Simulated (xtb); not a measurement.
C₄H₉NSi, SMILES C1[SiH2]CC1=NC. All values are semi-empirical tight-binding results from xtb (GFN2-xTB unless named), good for trends rather than for accurate numbers. Coordinates come from a GFN2-xTB optimisation. This is a generated structure with no PubChem entry under its InChIKey; it may be hypothetical.

Optimised geometry:

```xyz
15

C      2.6268     0.7343     0.2906
N      1.6990    -0.3570     0.3242
C      0.4805    -0.2137     0.0796
C     -0.3596     1.0078    -0.2773
Si    -1.9371    -0.0701    -0.2389
C     -0.5364    -1.3267     0.1112
H      3.1035     0.8005     1.2698
H      2.1808     1.7036     0.0389
H      3.4005     0.4949    -0.4404
H     -0.2731     1.8073     0.4581
H     -0.0786     1.4278    -1.2431
H     -2.6472    -0.2258    -1.5070
H     -2.8503     0.1885     0.8727
H     -0.3401    -2.0697    -0.6602
H     -0.5379    -1.8569     1.0616
```

Computed properties:
```
Quantity                                        Value
--------------------------------------  -------------
orbital gap                                   3.90 eV
dipole moment                                  2.00 D
zero-point energy                       73.1 kcal/mol
G − E(el) at 298.15 K (modified RRHO)   53.3 kcal/mol
static polarisability (D4 model)           79.7 bohr³
solvation energy, GFN2-xTB/ALPB(water)  -2.2 kcal/mol
solvation energy, GFN2-xTB/ALPB(dmf)    -5.3 kcal/mol
```

Question: Give the atomic charges and the Wiberg bond orders between heavy atoms. (An estimate is asked for; the answer gives what the named calculation found.)

Answer: charges (e) C1 -0.01, N2 -0.25, C3 0.10, C4 -0.18, Si5 0.46, C6 -0.18, H7 0.04, H8 0.01, H9 0.04, H10 0.02, H11 0.03, H12 -0.08, H13 -0.08, H14 0.04, H15 0.04. Bond orders C1–N2 1.03, N2–C3 1.89, C3–C4 0.99, C4–Si5 0.89, C3–C6 1.02, Si5–C6 0.89.
